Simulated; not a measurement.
Results at the PBE0-D4/def2-TZVP geometry: HOMO energy (ωB97M-V/def2-TZVPP) -9.40 eV; LUMO energy (PBE0/def2-TZVPP) -0.80 eV; HOMO–LUMO gap (PBE0/def2-TZVPP) 6.40 eV.

(1) Which molecule gave them?
A. `O=[C]1O[CH](F)[AlH]1`
B. `CN1BC1`
C. `[F][Ga]1[CH2]C[CH2]1`
D. `O[CH2][Zn][SH]`

Results:

(1) C. The others give `CN1BC1`: -9.50, 0.30, 7.50; `O=[C]1O[CH](F)[AlH]1`: -9.76, -2.65, 4.85; `O[CH2][Zn][SH]`: -9.02, -0.55, 6.27.

Wall times of runs on species here: PBE0-D4/def2-TZVP vibrational analysis (2 runs), 1.7 to 1.8 min each. They ran on 2 to 4 threads of Arm Neoverse V2 or virtual AMD Turin. Shared hosts; development build.
